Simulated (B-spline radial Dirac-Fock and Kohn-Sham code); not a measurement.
**Ra⁴⁰⁺: scattering cross sections and density moments**

System: the Ra⁴⁰⁺ ion in the configuration [Kr] 4d10 4f2.

Input of the calculation (task.json; shells as n, l, electrons):

```json
{"items": [{
  "Z": 88,
  "q": 40,
  "cfg": [[1, 0, 2], [2, 0, 2], [2, 1, 6], [3, 0, 2], [3, 1, 6], [3, 2, 10], [4, 0, 2], [4, 1, 6], [4, 2, 10], [4, 3, 2]],
  "A": 226,
  "rrms": 5.7211,
  "do": ["scatter"],
  "s": [0.0, 0.05, 0.1, 0.15, 0.2, 0.25, 0.3, 0.35, 0.4, 0.45, 0.5, 0.6, 0.7, 0.8, 0.9, 1.0, 1.1, 1.2, 1.4, 1.6, 1.8, 2.0, 2.5, 3.0, 3.5, 4.0, 5.0, 6.0],
  "pz": [0, 0.1, 0.14, 0.19, 0.26, 0.36, 0.49, 0.68, 0.93, 1.3, 1.8, 2.4, 3.3, 4.6, 6.3, 8.6, 12.0, 16.0, 22.0, 31.0, 42.0],
  "hv_scatter": [1000, 2000, 5000, 20000, 30000, 200000, 500000, 1000000]
}]}
```

Launch: `python xray_run.py task.json out`

Model: configuration-average Dirac-Fock orbitals. Program: a radial B-spline solver.

- Sum of ⟨r⟩: 10.00 bohr
- Sum of ⟨r²⟩: 3.147 bohr²
- Sum of ⟨1/r⟩: 665.85 per bohr
- Langevin diamagnetic susceptibility: -2.49 × 10⁻⁶ cm³/mol
- Lamb shielding (α²/3)Σ⟨1/r⟩: 11820 ppm

Coherent scattering is the Thomson cross section weighted by f₀², without anomalous dispersion; incoherent scattering is Klein-Nishina weighted by S. The Lamb formula is the non-relativistic shielding expression. Electron correlation is left out. A dash stands where the photon energy is too low for the impulse approximation behind that column.

| hν (keV) | coherent (b) | incoherent (b) | incoherent per electron (b) |
| --- | --- | --- | --- |
| 1 | 1528 | – | – |
| 2 | 1514 | – | – |
| 5 | 1420 | – | – |
| 20 | 677.9 | 7.308 | 0.152 |
| 30 | 431.4 | 10.61 | 0.221 |
| 200 | 23.22 | 16.89 | 0.352 |
| 500 | 4.359 | 13.23 | 0.276 |
| 1000 | 1.153 | 9.939 | 0.207 |

Incoherent scattering overtakes coherent scattering between 200 and 500 keV.
